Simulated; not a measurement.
A set of 12 reactions (redistribution), with CCSD(T)/CBS values in kJ/mol:

| reaction | ΔE |
| --- | --- |
| `OB(O)O` + `[F][AlH][Br]` → `OBO` + `[OH][Al]([F])[Br]` | -12.1 |
| `C[CH2][AlH][CH2]C` + `[F][Al]([SiH3])[SH]` → `C[CH2][AlH][SH]` + `C[CH2][Al]([F])[SiH3]` | -13.5 |
| `C[NH][GeH]([F])[F]` + `NC[SiH3]` → `[F][GeH2][F]` + `CN[SiH2]CN` | -17.6 |
| `CB[NH][AlH][CH3]` + `C[SiH2][GeH3]` → `C[BH][GeH3]` + `[CH3][AlH][NH][SiH2]C` | 88.0 |
| `[F][GaH][Br]` + `[F][Zn][Cl]` → `[F][GaH][Cl]` + `[F][Zn][Br]` | -7.2 |
| `O[Si](O)(Cl)N[SiH2]Cl` + `B[SiH2]Cl` → `O[Si](O)(Cl)[SiH2]Cl` + `BN[SiH2]Cl` | -67.2 |
| `C[Te][SiH2]O` + `C=C[SiH2][GeH3]` → `C=C[SiH2][SiH2]O` + `C[Te][GeH3]` | 21.0 |
| `COB(N)O[SiH3]` + `[MgH][SH]` → `NBO[SiH3]` + `C[O][Mg][SH]` | -10.8 |
| `C[Si](N)(N)N` + `CB(C)S` → `C[Si](N)(N)S` + `CB(C)N` | -45.0 |
| `B[SiH2]CS[SiH3]` + `C=[C](Cl)[AlH][F]` → `[SiH3]SC[SiH2]Cl` + `B[C](=C)[AlH][F]` | -195.1 |
| `C[O][Sc]([NH2])[OH]` + `CO[SiH2]F` → `[NH2][Sc]([OH])[F]` + `CO[SiH2]OC` | -2.6 |
| `[CH3][AlH][Se]C` + `O=C([SiH3])S` → `[CH3][AlH][C](=O)S` + `C[Se][SiH3]` | 52.0 |

Gas-phase electronic energies from the program, PBE0-D4/def2-TZVP geometries. CCSD(T)/CBS adds triple-zeta CCSD(T) − MP2 to the extrapolated MP2 energy (def2 sets, frozen cores). This one scheme is used for every species. DFT in def2-TZVPP. B3LYP here is the variant with VWN-RPA as its local correlation; programs differ in this. def2 core potentials past Kr. For Br, Ga, Ge, Mg, Sc, Se, Te outer-core shells are correlated without core-valence functions, which leaves a few kJ/mol of doubt a bond. Scalar relativity is left out up to krypton. One conformer a species, not always the lowest.

Question: Give the mean, mean absolute and largest difference (level minus CCSD(T)/CBS, kJ/mol) for: r2SCAN-D4, PBE0-D4, PBE, r2SCAN, PBE0, B3LYP, HF/def2-TZVPP, CCSD/def2-TZVPP, CCSD(T)/def2-TZVPP, HF/def2-QZVPP, MP2/def2-QZVPP, SCS-MP2/def2-QZVPP, MP2/CBS(def2), CCSD/CBS(def2). (An estimate is asked.)

Answer: Computed: 
```tsv
level	mean	mean absolute	largest
r2SCAN-D4	0.6	3.7	-9.9
PBE0-D4	0.9	6.0	14.0
PBE	0.4	6.9	-20.6
r2SCAN	0.6	3.6	-9.3
PBE0	0.8	5.7	-11.3
B3LYP	-0.8	3.7	-12.1
HF/def2-TZVPP	0.8	6.7	13.8
CCSD/def2-TZVPP	1.4	2.6	9.1
CCSD(T)/def2-TZVPP	1.5	2.5	9.8
HF/def2-QZVPP	0.3	6.3	-13.0
MP2/def2-QZVPP	-1.6	2.4	-10.7
SCS-MP2/def2-QZVPP	-1.4	2.1	-6.5
MP2/CBS(def2)	-2.0	2.9	-12.0
CCSD/CBS(def2)	-0.1	0.9	3.1
```

The largest T1 diagnostic in the set is 0.017, for `O=C([SiH3])S` (customary mark 0.02).

CCSD(T)/CBS is a level of theory with its own doubt, and the functionals carry their triple-zeta basis error, so these figures describe this set and don't rank the functionals.

Wall-clock times of runs on species here (3 to 16 atoms): PBE0-D4/def2-TZVPP single point (48 runs), 0.6 to 8.5 s each on 2 to 4 threads, plus one NVIDIA H100 GPU for 4 of the runs; CCSD(T)/def2-QZVPP single point (5 runs), 4.8 to 26 s each on 2 threads, plus one NVIDIA H100 GPU for 4 of the runs; PBE0-D4/def2-TZVP relaxation (48 runs), 3.2 s to 1.9 min each on 2 to 4 threads, plus one NVIDIA H100 GPU for 4 of the runs; PBE0-D4/def2-TZVP vibrational analysis (36 runs), 12 s to 6.4 min each on 2 to 4 threads, plus one NVIDIA H100 GPU for one of the runs. They ran on various AMD EPYC, Arm Neoverse and Intel Xeon processors (where recorded). Some hosts and some GPUs were shared, so the times are rough. The program was a development build.
